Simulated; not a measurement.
The numbers below are computed, except where a source is named.
The mean radii <r> (bohr) of the occupied orbitals of an atom or ion are listed with their occupations. Code: a radial shooting solver on a logarithmic mesh with Libxc functionals. Model: scalar-relativistic Kohn-Sham, SCAN, spin-unpolarised, spherical densities, finite nucleus; meta-GGA in the generalised Kohn-Sham scheme; Fermi nuclear charge, rms radius of each element as measured or else 0.836 A^(1/3) + 0.57 fm.

| orbital | occ. | <r> |
|---|---|---|
| 1s | 2 | 0.01220 |
| 2s | 2 | 0.05112 |
| 2p | 6 | 0.04872 |
| 3s | 2 | 0.1321 |
| 3p | 6 | 0.1381 |
| 3d | 10 | 0.1263 |
| 4s | 2 | 0.2840 |
| 4p | 6 | 0.3089 |
| 4d | 10 | 0.3196 |
| 4f | 14 | 0.3101 |
| 5s | 2 | 0.5788 |
| 5p | 6 | 0.6545 |
| 5d | 10 | 0.7572 |
| 6s | 2 | 1.296 |
| 6p | 6 | 1.678 |
| 7s | 1 | 4.268 |
| 5f | 12 | 1.250 |

Name the element and its charge.

Answer. Z = 99, einsteinium, charge 0: Es in [Rn] 5f12 7s1. The 1s radius gives Z: for a bare nucleus <r> = (2 gamma + 1)/(2Z) with gamma = sqrt(1 - (Z/c)^2), 0.01203 bohr for Z = 99, and screening makes it slightly larger (0.01220 here). The occupations add up to 99, and the charge is Z minus that.

Time and hardware: the calculation behind this needed 1.3 s of wall time on one thread (processor not recorded).
